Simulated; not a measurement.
Reactions of `[SiH3][Sn]([Cl])([Cl])[Cl]`.

Calculated with an electronic-structure code (gas phase, PBE0-D4/def2-TZVP geometries, no zero-point term in ΔE). CCSD(T)/CBS is the MP2 limit (def2-TZVPP, def2-QZVPP) plus CCSD(T) − MP2 in def2-TZVPP, frozen cores. This one scheme is used for every species. DFT in def2-TZVPP. B3LYP here is the variant with VWN-RPA as its local correlation; programs differ in this. def2 core potentials past Kr. For In, Mg, Sn outer-core shells are correlated without core-valence functions, which leaves a few kJ/mol of doubt a bond. One conformer a species, not always the lowest.

```tsv
reaction	B3LYP-D4 (kJ/mol)	PBE0-D4 (kJ/mol)	MP2/CBS(def2) (kJ/mol)	r2SCAN-D4 (kJ/mol)	CCSD(T)/CBS(def2) (kJ/mol)
`[SiH3][Sn]([Cl])([Cl])[Cl]` + `[OH][Al]([OH])[Cl]` → `[OH][Al]([Cl])[O][SiH3]` + `[Cl][SnH]([Cl])[Cl]`	-57	-47	-58	-56	-61
`[SiH3][Sn]([Cl])([Cl])[Cl]` + `O[Si](O)(F)Cl` → `O[Si](F)(Cl)O[SiH3]` + `[Cl][SnH]([Cl])[Cl]`	-55	-43	-55	-52	-57
`[SiH3][Sn]([Cl])([Cl])[Cl]` + `N=[CH][SnH3]` → `[SiH3]/N=[CH]\[SnH3]` + `[Cl][SnH]([Cl])[Cl]`	12	18	12	11	13
`[SiH3][Sn]([Cl])([Cl])[Cl]` + `[NH2][SnH]([OH])[F]` → `[NH2][SnH]([F])[O][SiH3]` + `[Cl][SnH]([Cl])[Cl]`	-51	-41	-55	-51	-57
`[SiH3][Sn]([Cl])([Cl])[Cl]` + `[OH][In]([SH])[Cl]` → `[SiH3][O][In]([SH])[Cl]` + `[Cl][SnH]([Cl])[Cl]`	-48	-39	-53	-47	-55
`[SiH3][Sn]([Cl])([Cl])[Cl]` + `[OH][Mg][Cl]` → `[SiH3][O][Mg][Cl]` + `[Cl][SnH]([Cl])[Cl]`	-68	-60	-72	-70	-75
```

Largest T1 diagnostic: 0.015, for `[OH][In]([SH])[Cl]`.

Wall-clock times of runs on species here (4 to 11 atoms): PBE0-D4/def2-TZVPP single point (14 runs), 0.65 to 7 s each on 2 to 4 threads, plus one NVIDIA H100 GPU for one of the runs; PBE0-D4/def2-TZVP vibrational analysis (8 runs), 8.5 s to 2.6 min each on 2 to 4 threads. They ran on various AMD EPYC, Arm Neoverse and Intel Xeon processors (where recorded). Some hosts and some GPUs were shared with other jobs. The program was a development build.
